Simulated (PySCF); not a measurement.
Structure with atom numbers: `[CH3:1][CH2:2][O:3][C:4](=[O:5])[c:6]1[cH:7][cH:8][cH:9][cH:10][cH:11]1` (H(Xn): hydrogen on atom n).

Computed data (PySCF 2.14): σ from GIAO-PBE0/pcSseg-1, geometry from PBE0-D3(BJ)/def2-SVP. Non-relativistic, one computed conformer, averaged over atoms made equivalent by symmetry, fast rotation or ring inversion, no solvent.

Chemical shifts δ = σref − σ; ¹³C, ¹H against TMS; ¹⁷O vs H2O, all at this level.

| atoms | nucleus | count | Hirshfeld charge | δ (ppm) |
| --- | --- | --- | --- | --- |
| H(C1) | ¹H | 3 | 0.04 | 1.36 |
| C7/C11 | ¹³C | 2 | -0.04 | 136.4 |
| C6 | ¹³C | 1 | -0.02 | ? |
| H(C8)/H(C10) | ¹H | 2 | 0.05 | 7.55 |
| C2 | ¹³C | 1 | 0.01 | 61.1 |
| O3 | ¹⁷O | 1 | -0.09 | 203.1 |
| C4 | ¹³C | 1 | 0.21 | 169.4 |
| H(C2) | ¹H | 2 | 0.04 | 4.36 |
| C1 | ¹³C | 1 | -0.12 | 15.8 |
| C9 | ¹³C | 1 | -0.04 | ? |
| C8/C10 | ¹³C | 2 | -0.05 | 133.3 |
| H(C9) | ¹H | 1 | 0.05 | ? |
| O5 | ¹⁷O | 1 | -0.25 | 402.9 |
| H(C7)/H(C11) | ¹H | 2 | 0.05 | ? |

Q: Estimate the values marked ?.

A: 
- C9: 138.7 ppm, aromatic CH; the aromatic region
- C6: 134.3 ppm, substituted aromatic carbon
- H(C7)/H(C11): 8.38 ppm, hydrogen on an aromatic CH; ring current plus the deshielding of an ortho carbonyl group
- H(C9): 7.62 ppm, hydrogen on an aromatic CH; ring-current deshielding

Shifts are as computed. Against solution values, carbons near 30 ppm lie about +2 ppm off and those near 130 ppm about +5 ppm. Of 1309 compounds with measured shifts, 239 miss one by over three times the rms of a fit or turn the order of signals round; such compounds aren't used in these exercises. Unscaled 17O shifts of doubly bonded oxygen tend to come out too high, by tens of ppm or more. Experimental scales use liquid or dissolved standards, which lie at an offset from isolated H2O (liquid H2O: subtract about 36 ppm).

The PBE0/pcSseg-1 NMR shielding run behind this (21 atoms in its input) needed 26 s of wall time on 2 threads of Intel Xeon 6975P-C, with a peak memory of 1.8 GiB. The host was shared with other jobs.
